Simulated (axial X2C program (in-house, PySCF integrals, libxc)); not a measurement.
**What spin–orbit coupling does to CnH⁻**

Calculated with an in-house relativistic program for diatomic molecules. Spin-free means the one-electron spin-free X2C Hamiltonian; two-component (2c) means X2C with spin–orbit coupling and atomic mean-field two-electron Coulomb and Gaunt terms, so the difference of the two also holds small scalar two-electron terms. Basis: Cn dyall-acv3z [15s17p13d8f4g], H dyall-av3z [7s3p2d] (cores contracted in-house); Gaussian nuclei, density fitting, unrestricted open shells. Masses: Cn 285 u (mass number), H 1.008 u.

Spin-free state: M_S = 0, Λ = 0 (closed shell); fragments Cn + H-.

```csv
level,Re (Å),ωe (cm⁻¹),De (eV),μ (D)
PBEsol,2.074,729.2,0.750,-3.96
```

Dipoles are positive if H is the positive end and refer to the centre of mass.

Two-component determinant lowest at the distance of the search:

Ω = 0 (closed shell); fragments Cn + H-.

```csv
level,Re (Å),ωe (cm⁻¹),De (eV),μ (D)
PBEsol,1.751,1318.7,1.497,-1.03
```

Task: From the two tables, how do the constants change at the PBEsol level (2c against spin-free)?

Result: At the PBEsol level Re decreases by 0.323 Å and ωe increases by 589.5 cm⁻¹; De changes by 0.747 eV.

The state is a single determinant with fixed occupations, the lowest that a limited PBE0 search found. De is counted from the lowest determinant-based energies of the atoms at the same level, without counterpoise correction. The bond is weak and the correlated curve of this state has no minimum in the scanned range, so this well may be an artefact of the functional. The highest occupied level of some functionals is positive through self-interaction error; at Hartree–Fock it is bound.

Of two timed runs behind this (inputs of 2 atoms), the shorter took 7.8 s of wall time and the longer 7.9 s, on one thread of Arm Neoverse N1. The hosts were shared with other jobs.
